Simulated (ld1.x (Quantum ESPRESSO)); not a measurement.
## Building the TM potential for astatine (At) (PBE, scalar-relativistic).

ld1.x (Quantum ESPRESSO) 7.5 input, shortened:

```
&input
   title='At', zed=85., rel=1, dft='PBE', iswitch=3,
   config='[Xe] 4f14 5d10 6s1.75 6p5.25'
 /
 &inputp
   pseudotype=2, tm=.true., lloc=1,
   nlcc=.true., rcore=0.90
 /
3
6S  1  0   1.75   0.00  1.80  1.80  0.0
5D  3  2  10.00   0.00  1.85  1.85  0.0
5P  2  1   6.00   0.00  0.90  0.90  0.0
 &test
   configts(1)='5p6 5d10 6s1.75 6p5.25'
 /
```

Occupied shells without a wave of their own: 6p. They enter only through the test configuration that unscreens the potential, and ld1.x also counts them in the model core charge.

All-electron outer shells of the reference configuration (PBE, scalar-relativistic, ld1.x):

```csv
shell,level (eV),outermost node (bohr),outermost maximum (bohr)
4f,-194.93,–,0.33
5s,-186.95,0.43,0.74
5p,-117.25,0.46,0.82
5d,-40.02,0.49,0.97
6s,-19.61,0.93,1.70
6p,-6.83,1.07,2.16
```

(1) Does this generation succeed?

Results:

(1) No. ld1.x (Quantum ESPRESSO) 7.5 stopped with "run_pseudo: Errors in PS-KS equation": the pseudo-atom solver did not find the valence states with the expected number of nodes, which is the usual sign of a ghost state. Before that it printed "Warning: n=1, l=0 expected 0 nodes, found 1".

Time and hardware: the calculation behind this lasted 0.46 s of wall time on one thread (processor not recorded).
